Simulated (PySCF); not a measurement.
Intended: C₂H₄N, charge +1, singlet, geometry from GFN2-xTB, WB97X/6-31+G* (PySCF).

Input for PySCF:
```python
from pyscf import gto, scf, dft

mol = gto.M(
    atom='''
C     0.00334141    0.00125523   -1.23755640
C    -0.00040118   -0.00015071    0.14858327
N    -0.00350170   -0.00131545    1.29692576
H     0.00839961    1.03012222   -1.61351707
H     0.89303023   -0.51610608   -1.61269688
H    -0.88835179   -0.50910325   -1.61749951
H    -0.00620750   -0.00233191    2.29907192
''',
    basis='6-31+g*',
    charge=1,
    verbose=3,
)

mf = dft.RKS(mol)
mf.xc = 'wb97x'
mf.omega = 0
mf.kernel()
```

The log (banner, timings and long lists left out):

```
converged SCF energy = -145.597839225199
```

### Question
What went wrong, and how is it mended?

### Answer
mf.omega = 0 was set on a range-separated functional. The run ends without an error, but with the wrong result: -145.59784 Eh against -133.01995 Eh for the correct input (-12.58 Eh). Mend: drop the line.
```diff
 mf.xc = 'wb97x'
-mf.omega = 0
 mf.kernel()
```
